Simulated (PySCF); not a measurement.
## How methods differ on the ionisation energy of Pa⁷⁶⁺

Pa⁷⁶⁺ [Ne] 3s2 3p3 (4S) → Pa⁷⁷⁺ [Ne] 3s2 3p2 (3P), as a difference of total energies. Computed with PySCF 2.14 in an uncontracted even-tempered set (18 s from 27 bohr⁻², ratio 2.2; 12 p from 35 bohr⁻², ratio 2.2; 5 d from 130 bohr⁻², ratio 2.4; 4 f from 200 bohr⁻², ratio 2.4; 4 g from 290 bohr⁻², ratio 2.4), with no relativity, point nucleus. Correlated levels: outer shells: 1s2 frozen; virtual orbitals above 40 to 60 times the deepest correlated orbital energy dropped. The calculations carry no spin-orbit coupling.

```csv
method,ionisation energy (eV)
UHF,9711.0
PBE0,9712.1
r2SCAN,9713.2
B3LYP,9712.7
B97-3,9711.8
MP2 (outer shells),9710.8
SCS-MP2 (outer shells),9710.4
```

**Question.** Estimate what LDA gives.

**Answer.** 9710.7 eV, closest to MP2 (outer shells) among the rows shown.

**Question.** Estimate what PBE gives.

**Answer.** 9711.9 eV, closest to B97-3 among the rows shown.

Spin-orbit coupling is strong in these open shells (close to jj coupling). The scalar numbers leave it out and a first-order estimate fails, so it can dominate the gap to the real levels.

The ground level that NIST lists for one species does not belong to the high-spin term computed here, so part of any gap is the choice of state.

All relativistic terms are absent from these numbers, so their closeness to the reference says little about the methods.

For comparison: 9950 ± 110 eV (theoretical estimate listed by NIST; NIST Atomic Spectra Database, ionization energies).
